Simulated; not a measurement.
System: GaNH₅F, charge 0, singlet. GaNH5F (SMILES N.[F][GaH2]).
B3LYP-D3(BJ)/def2-TZVP minimum from the program:
```xyz
8

Ga    -0.3596    -0.1212     0.3573
H      0.1429    -1.1361     1.4431
H     -1.8352     0.0936    -0.1305
F      0.6270     1.3984     0.3047
N      0.6610    -0.7636    -1.4275
H      0.0672    -0.8759    -2.2421
H      1.2279    -1.5975    -1.3187
H      1.2758     0.0332    -1.5778
```

Total energies in hartree. UHF or UKS for unpaired electrons; spin-orbit terms are left out. Cores are frozen in correlated methods (noble-gas shells, and filled d and f shells in the p block). No relativity. For partners of very few electrons the exact lower level stands in for a higher one.

```tsv
species	HF/cc-pVTZ	CCSD(T)/cc-pVTZ	HF/cc-pVQZ	CCSD(T)/cc-pVQZ	CCSD(T)/cc-pVDZ	CCSDT(Q)/cc-pVDZ
1: GaNH5F (SMILES N.[F][GaH2])	-2080.21142	-2080.83432	-2080.22903	-2080.89600	-2080.57536	-2080.57697
2: Ga (doublet)	-1923.26189	-1923.30928	-1923.26422	-1923.31345	-1923.23626	-1923.23650
3: H (doublet)	-0.49981	-0.49981	-0.49995	-0.49995	-0.49928	-0.49928
4: F (doublet)	-99.40552	-99.62036	-99.41377	-99.65026	-99.52757	-99.52776
5: N (quartet)	-54.40069	-54.51471	-54.40372	-54.52482	-54.47850	-54.47866
```

Problem. Work out the atomisation energy (electronic, to ground-state atoms) in kcal/mol: take Hartree-Fock from cc-pVQZ, extrapolate the CCSD(T) correlation energy as X^-3 (X = 3, 4), and add CCSDT(Q) - CCSD(T) in cc-pVDZ. 1 hartree = 627.51 kcal/mol.

Solution. 
Species 1: correlation (64·(-0.66697) - 27·(-0.62290))/37 = -0.69913; step -0.00161; E1 = -2080.22903 + (-0.69913) + (-0.00161) = -2080.92977
Species 2: correlation (64·(-0.04923) - 27·(-0.04739))/37 = -0.05057; step -0.00024; E2 = -1923.26422 + (-0.05057) + (-0.00024) = -1923.31503
Species 3: correlation (64·(0.00000) - 27·(0.00000))/37 = 0.00000; step +0.00000; E3 = -0.49995 + (0.00000) + (+0.00000) = -0.49995
Species 4: correlation (64·(-0.23649) - 27·(-0.21484))/37 = -0.25229; step -0.00019; E4 = -99.41377 + (-0.25229) + (-0.00019) = -99.66625
Species 5: correlation (64·(-0.12110) - 27·(-0.11402))/37 = -0.12627; step -0.00016; E5 = -54.40372 + (-0.12627) + (-0.00016) = -54.53015
-1·E1 +1·E2 +5·E3 +1·E4 +1·E5 = 0.91859 hartree = 576.4 kcal/mol.
